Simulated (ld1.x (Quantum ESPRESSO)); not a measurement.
**Building the TM potential for At (LDA (PZ), scalar-relativistic).**

```json
{
 "Element": "astatine (At)",
 "Generator": "ld1.x (Quantum ESPRESSO) 7.5",
 "Type": "norm-conserving Troullier–Martins (Kleinman–Bylander form)",
 "Functional": "LDA (PZ)",
 "Relativity": "scalar-relativistic",
 "Frozen core": "[Xe] 4f14",
 "Valence charge": "17",
 "Reference configuration": "5d10 6s1.75 6p5.25",
 "Partial waves": "6p (bound): rc 1.75 bohr; 5d (bound): rc 1.50 bohr; 6s (bound): rc 0.90 bohr",
 "Local potential": "the s channel",
 "Core correction": "Bessel-smoothed model core inside 0.90 bohr"
}
```

All-electron outer shells of the reference configuration (LDA (PZ), scalar-relativistic, ld1.x):

```tsv
shell	level (eV)	outermost node (bohr)	outermost maximum (bohr)
5s	-187.15	0.43	0.74
5p	-117.32	0.46	0.81
5d	-40.12	0.49	0.97
6s	-19.91	0.93	1.70
6p	-7.01	1.07	2.16
```

Does this generation succeed?

No. ld1.x (Quantum ESPRESSO) 7.5 stopped with "run_pseudo: Errors in PS-KS equation": the pseudo-atom solver did not find the valence states with the expected number of nodes, which is the usual sign of a ghost state. The 6s radius of 0.90 bohr lies inside the outermost node of the all-electron wave at 0.93 bohr. Before that it printed "Warning: n=3, l=2 expected 0 nodes, found 8".

Time and hardware: the run behind this lasted 0.54 s of wall time on one thread (processor not recorded).
